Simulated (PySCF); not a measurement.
Ligand exchange on a metal centre used in film growth or etching (Zn F-N(CH3)2). Gas-phase values, no solvent. One relaxed conformer stands for each flexible species; it need not be the lowest.

The LUMO from two functionals at the same geometries (TPSS-D3(BJ)/def2-SVP), both in PySCF: PBE-D3(BJ)/def2-TZVP and B3LYP-D3(BJ)/def2-TZVP. B3LYP has the VWN-RPA correlation part, as in Gaussian. 

| species | B3LYP-D3(BJ)/def2-TZVP (eV) |
|---|---|
| 0 of 2 F replaced by N(CH3)2 ([Zn(F)2]) | -2.41 |
| 1 of 2 F replaced by N(CH3)2 | -1.31 |
| 2 of 2 F replaced by N(CH3)2 | -0.53 |

What does PBE-D3(BJ)/def2-TZVP give for each?


- 0 of 2 F replaced by N(CH3)2 ([Zn(F)2]): -2.98
- 1 of 2 F replaced by N(CH3)2: -1.88
- 2 of 2 F replaced by N(CH3)2: -1.10
Over these rows, drawn at random from the members with no instability flagged (it was tested for open shells, ions and some series alone), PBE minus B3LYP-D3(BJ): mean -0.57 eV, from -0.58 eV to -0.57 eV.
